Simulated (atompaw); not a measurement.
Scattering properties, PAW (atompaw) potential for barium (Ba)

Ba (Z = 56), PAW, made with atompaw 4.2.0.5 (PBEsol, scalar-relativistic). Core [Kr] 4d10, reference 5s2 5p6 5d1 6s1 6p0. Waves: 5s (bound): rc 2.70 bohr; 6s (bound): rc 3.00 bohr; 5p (bound): rc 2.35 bohr; 6p (bound, empty): rc 3.00 bohr; 5d (bound): rc 3.00 bohr; 5d channel at 2.6 Ry: rc 3.00 bohr. Local part: bessel scheme, radius 2.95 bohr. Core correction: smooth core density matched at 2.20 bohr. Augmentation charge: sinc compensation charge, radius 2.65 bohr; PAW radius 3.00 bohr; waves and projectors: custom polynom gramschmidtortho.

The phase is arctan(r·u′/u) with u = r·R(r), unwrapped; energies in Ry, scanned from -4 to 5 Ry. A pole is an energy at which the radial function vanishes at the test radius. The pseudo phase is shifted by a multiple of π to meet the all-electron one at the reference energy, and phase errors are pseudo minus all-electron; the curves can meet again beyond the range given. Levels narrower than the energy grid can be missing from the lists of poles.

```json
{"channel": "s", "radius (bohr)": "3.01", "reference energy (Ry)": "-0.21", "poles, all-electron": "-2.24, 3.33", "poles, pseudo": "-2.24, 3.14", "unbroken range about the reference energy with phases within 0.05 rad": "below 4.4", "phase error 1 Ry above the reference energy (rad)": "-0.009"}
{"channel": "p", "radius (bohr)": "3.01", "reference energy (Ry)": "-0.07", "poles, all-electron": "-0.97, 4.55", "poles, pseudo": "-0.97, 4.54", "unbroken range about the reference energy with phases within 0.05 rad": "the whole range", "phase error 1 Ry above the reference energy (rad)": "+0.000"}
{"channel": "d", "radius (bohr)": "3.01", "reference energy (Ry)": "-0.10", "poles, all-electron": "0.99", "poles, pseudo": "0.99", "unbroken range about the reference energy with phases within 0.05 rad": "the whole range", "phase error 1 Ry above the reference energy (rad)": "+0.000"}
```

Phases in the s channel:

```tsv
E (Ry)	all-electron	pseudo
-4.00	1.368	1.368
-3.52	1.339	1.338
-3.04	1.275	1.275
-2.56	0.609	0.608
-2.08	-1.665	-1.665
-1.60	-1.770	-1.770
-1.12	-1.841	-1.841
-0.64	-1.933	-1.933
-0.16	-2.103	-2.103
0.32	-2.565	-2.566
0.80	-3.687	-3.696
1.28	-4.294	-4.302
1.76	-4.500	-4.508
2.24	-4.599	-4.608
2.72	-4.659	-4.670
3.20	-4.702	-4.718
3.68	-4.738	-4.761
4.16	-4.771	-4.809
4.64	-4.805	-4.877
```

The atompaw run behind this took 6.1 s (wall time) on one thread (processor not recorded).
